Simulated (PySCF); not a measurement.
31P chemical shifts

- GIAO PBE0/pcSseg-1 shieldings
- structure optimised with GFN2-xTB
- program: PySCF
- non-relativistic Hamiltonian, gas phase, fast rotation and ring inversion assumed for equivalent nuclei, single conformer

Shieldings were converted by a linear fit to measured shifts: 31P (scatter 18.1 ppm rms vs H3PO4, solution or neat liquid). Occasional misses reach two or three times the rms, and more in compound classes unlike the fitted ones.

(1) Give the 31P shifts of `C#C[P@](=N)(C(C)=O)C1CC1`.

(2) Match the shifts 207.1, 180.8, 137.2, 120.3, 38.3, -187.2 ppm to `C=Cc1oc(N(C)C)cp1`, `CCn1cpc(C(C)=O)c1`, `[SiH3]CC[Si](P)(P)Cl`, `CP(C)(=O)O`, `Cc1cpcc([SiH3])c1F`, `Cc1cpc([SiH3])cc1F`.

Answers

(1) 
```json
{"compound": "C#C[P@](=N)(C(C)=O)C1CC1", "environment": "phosphorus bonded to 3 C, N", "δ (ppm)": "-7.2"}
```

(2) 207.1: Cc1cpc([SiH3])cc1F (phosphorus bonded to 2 C, in a 6-membered ring); 180.8: Cc1cpcc([SiH3])c1F (phosphorus bonded to 2 C, in a 6-membered ring); 137.2: C=Cc1oc(N(C)C)cp1 (phosphorus bonded to 2 C, in a 5-membered ring); 120.3: CCn1cpc(C(C)=O)c1 (phosphorus bonded to 2 C, in a 5-membered ring); 38.3: CP(C)(=O)O (phosphorus bonded to 2 C, 2 O); -187.2: [SiH3]CC[Si](P)(P)Cl (phosphorus bonded to Si, 2 H).

Time and hardware: 7 timed runs behind this (PBE0/pcSseg-1 NMR shielding; inputs of 12 to 20 atoms) took 19 to 80 s of wall time each (median 50 s), on one thread of Arm Neoverse N1 or Arm Neoverse V2 (where recorded). Some hosts were shared, so the times are rough.
